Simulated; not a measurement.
Reactions of `BCCCCl`.

Gas-phase electronic energies from the program, PBE0-D4/def2-TZVP geometries. CBS: MP2 limit from def2 TZ/QZ plus the TZ coupled-cluster correction, frozen cores. This one scheme is used for every species. def2 core potentials past Kr. For In outer-core shells are correlated without core-valence functions, which leaves a few kJ/mol of doubt a bond. Each species was taken in one conformer, which may not be the lowest. Close contacts that the SMILES don't draw, and that count in the energies: Cl···B 2.09 Å in `BC(C)(C)Cl`; In···Cl 2.94 Å in `ClC[CH2][InH2]`.

(1) Order these by ΔE at CCSD(T)/CBS, lowest first. (Estimate.)
A. `BCCCCl` + HCl → `BCCCl` + `CCl`
B. `BCCCCl` + `OC=S` → `BCC(O)=S` + `CCCl`
C. `BCCCCl` + `[OH][AlH][OH]` → `B[O][AlH][OH]` + `CCCCl`
D. `BCCCCl` + CH₃NH₂ → `BNC` + `CCCCl`
E. `BCCCCl` + `CC(C)Cl` → `BC(C)(C)Cl` + `CCCCl`
F. `BCCCCl` + H₂O → `BCCO` + `CCl`
G. `BCCCCl` + `O[SiH]1BO1` → `B[SiH]1BO1` + `OCCCCl`
H. `BCCCCl` + `[InH3]` → `ClC[CH2][InH2]` + `BC`

Largest T1 diagnostic: 0.021, for `B[SiH]1BO1`.

## Answers

(1) D (-157.7 kJ/mol), C (-141.9 kJ/mol), H (-43.2 kJ/mol), B (-27.4 kJ/mol), E (-16.3 kJ/mol), A (+27.5 kJ/mol), F (+59.2 kJ/mol), G (+192.5 kJ/mol).

Wall-clock times of runs on species here (2 to 13 atoms): PBE0-D4/def2-TZVP relaxation (22 runs), 0.65 to 34 s each; PBE0-D4/def2-TZVP vibrational analysis (18 runs), 0.8 s to 3.4 min each. They ran on 2 to 4 threads of various Arm Neoverse and Intel Xeon processors (where recorded). Some hosts were shared, so the times are rough. The program was a development build.
